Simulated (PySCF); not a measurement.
## Proton affinity (−ΔH): calculation against experiment

These are calculated values, ωB97X-D3(BJ)/def2-TZVP in PySCF (grid level 2) at geometries from PBE0-D3(BJ)/def2-SVP. Thermal corrections: PBE0-D3(BJ)/def2-SVP frequencies, unscaled, ideal gas at 298.15 K and 1 bar, quasi-RRHO entropy.

| molecule | computed / kJ/mol | measured / kJ/mol | difference |
| --- | --- | --- | --- |
| hydrogen bromide, `Br` (HBr) | 590 | 584 | 6 |
| 1,3-difluorobenzene, `Fc1cccc(F)c1` (C6H4F2) | 775 | 750 | 25 |
| `CCO` (C2H6O) | 785 | 777 | 8 |
| dimethyl ether, `COC` (C2H6O) | 797 | 792 | 5 |
| 2-propanethiol, `CC(C)S` (C3H8S) | 818 | 804 | 15 |
| ethenylcyclopropane, `C=CC1CC1` (C5H8) | 856 | 816 | 40 |
| cyclopentadiene, `C1=CCC=C1` (C5H6) | 854 | 822 | 33 |
| ethenethione, `C=C=S` (C2H2S) | 847 | 826 | 21 |
| ch3c(S)och3, `COC(C)=S` (C3H6OS) | 867 | 846 | 21 |
| `C1CCSC1` (C4H8S) | 865 | 849 | 15 |
| `CN(C)C(C)(C)C` (C6H15N) | 990 | 980 | 10 |

Measured values: NIST Chemistry WebBook, evaluated or the median of agreeing entries. Evaluated proton affinities, basicities and acidities carry uncertainties of about 8 kJ/mol, some more. Mean signed difference 18.2 kJ/mol, mean absolute 18.2 kJ/mol, over these rows.

1,3-difluorobenzene, ethenylcyclopropane, cyclopentadiene: the gap is larger than usual, and may come from another state, site, conformer or species, from the functional or basis, or from an outlying measurement.

Question: What do calculation and experiment give for p-xylene, `Cc1ccc(C)cc1` (C8H10)?

Answer: Computed 813 kJ/mol, measured 794 kJ/mol.

Differences come from unrounded values, so a last digit can differ from that of the printed terms.

Cost: 12 timed runs behind this (inputs of 2 to 22 atoms) took 9.9 s to 75 min of wall time each (median 8.8 min), on one thread of various AMD EPYC, Arm Neoverse and Intel Xeon processors. The hosts were shared, so the times are rough.
